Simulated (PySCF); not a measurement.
The PySCF input:
```python
from pyscf import gto, scf, cc

mol = gto.Mole()
mol.atom = '''
    B    -0.34304083    0.31910635    0.53253408
    H    -1.38146531   -0.04017254    0.97955924
    C     0.39701008    1.59703681    1.10719265
    H     0.59884637    1.48443536    2.17032782
    H    -0.22614654    2.48320369    1.00574199
    H     1.33985674    1.79098549    0.60471229
    O     0.23870738   -0.33452842   -0.46728430
    C    -0.28126360   -1.47932518   -1.08989298
    H    -0.42118850   -1.26836086   -2.15296407
    H     0.43846275   -2.29475539   -0.98382071
    H    -1.23729932   -1.78090993   -0.65175064
'''
mol.basis = 'cc-pvdz'
mol.verbose = 4
mol.max_memory = 1800
mol.build()

mf = scf.RHF(mol)
mf.kernel()

mycc = cc.CCSD(mf, frozen=4)
mycc.kernel()
print('E(CCSD) = %.10f' % mycc.e_tot)
```

What SCF-reference Mulliken (on the basis functions themselves) charges in atom order does CCSD/cc-pVDZ in PySCF give?

B1 0.27, H2 -0.14, C3 -0.18, H4 0.03, H5 0.03, H6 0.03, O7 -0.32, C8 0.18, H9 0.04, H10 0.04, H11 0.02

Predict the SCF-reference HOMO energy from CCSD/cc-pVDZ.

-11.76 eV

Estimate the coupled-cluster correlation energy (without the perturbative part) that CCSD/cc-pVDZ returns for this input.

-0.6071 Eh
